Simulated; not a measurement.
Species: Cm+. Configuration: [Hg] 5f7 6p5 7s2 6f1 (not the ground configuration).

All-electron calculation, scalar-relativistic Kohn-Sham, BLYP, spin-unpolarised, spherical densities, finite nucleus; Fermi nuclear charge, rms radius 5.8153 fm. Program: a radial shooting solver on a logarithmic mesh with Libxc functionals.

Energy parts (hartree):
total: -31199.0766
kinetic: 37334.0653
electron-nucleus: -79497.5666
Hartree: 11474.7590
exchange-correlation: -510.3344

Orbitals (lengths in bohr, moments of r in powers of bohr; <r^-3> diverges for s and p1/2):
orbital  occ.  eigenvalue (hartree)   <r^-3>
1s          2             -4730.702        -
2s          2             -899.9191        -
2p          6             -736.6206    57060
3s          2             -230.8708        -
3p          6             -185.9811    14070
3d         10             -149.4424     1502
4s          2             -60.80490        -
4p          6             -46.16061     3785
4d         10             -32.26687    371.4
4f         14             -17.86349    84.55
5s          2             -14.30331        -
5p          6              -9.67264    942.1
5d         10              -5.02558    76.78
6s          2              -2.62088        -
6p          5              -1.49305    157.0
5f          7              -0.81422    8.851
7s          2              -0.52511        -
6f          1              -0.08759  0.09585

The highest occupied level is 6f at -2.384 eV. Summed over all electrons, <r^2> = 135.6 bohr^2, which gives a Langevin (diamagnetic) susceptibility term of -107 x 10^-6 cm^3/mol. The density falls to 0.001 e/bohr^3 at r = 4.89 bohr. The electron density at the nucleus is 9.656e+06 e/bohr^3 (large components only).

The calculation behind this needed 0.16 s of wall time on one thread (processor not recorded).
